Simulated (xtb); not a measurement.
xtb was given this input:
```
$ xtb mol.xyz --gfn 2 --opt vtight --json

# file mol.xyz
8

N      0.99579195    -0.46883899    -0.40492602
C      0.11630272     0.39429600     0.02143354
N     -1.15425474    -0.02087033     0.30816275
S      0.48916336     1.98582324     0.16198027
H      0.90102092    -1.44807445    -0.24847884
H      1.93313483    -0.14717448    -0.43368678
H     -1.43205034    -0.95180535     0.02353108
H     -1.88681674     0.71838763     0.48373827
```

**Question.** Estimate the HOMO-LUMO gap that GFN2-xTB (xtb) returns for this input.

**Answer.** 2.79 eV

**Question.** What is the computed total energy at the end of the optimisation (GFN2-xTB)?

**Answer.** -13.2616 Eh

**Question.** What is the computed dipole moment (GFN2-xTB)?

**Answer.** 6.12 D
